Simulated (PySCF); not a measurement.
Calculation: CAM-B3LYP-D3(BJ)/def2-TZVP // CAM-B3LYP-D3(BJ)/def2-SVP in PySCF. Isolated molecules, 0 K electronic values unless said otherwise. One relaxed conformer stands for a flexible species; it need not be the lowest. Excitations are Tamm–Dancoff values on a coarser integration grid. The basis has no diffuse functions, so Rydberg states are missing or too high.

Reference species (SMILES): `[CH2](C)[In]([CH2]C)[O]C` (neutral, multiplicity 1).

```json
{
  "LUMO": "-0.10 eV",
  "HOMO–LUMO gap": "7.98 eV",
  "HOMO": "-8.08 eV",
  "S1 excitation (TDA)": "4.73 eV"
}
```

After one change: the LUMO decreases by 0.84 eV; the HOMO–LUMO gap rises by 0.17 eV; the HOMO falls by 1.01 eV; the S1 excitation (TDA) falls by 0.20 eV.

Problem. Name the change that produced these shifts. The new species is one of these.
(A) `C[CH2][In]([CH2]C)[CH2]C`
(B) `C[CH2][In]([O]C)[O]C`
(C) `C[O][In]([O]C)[O]C`

Solution. C, `C[O][In]([O]C)[O]C`
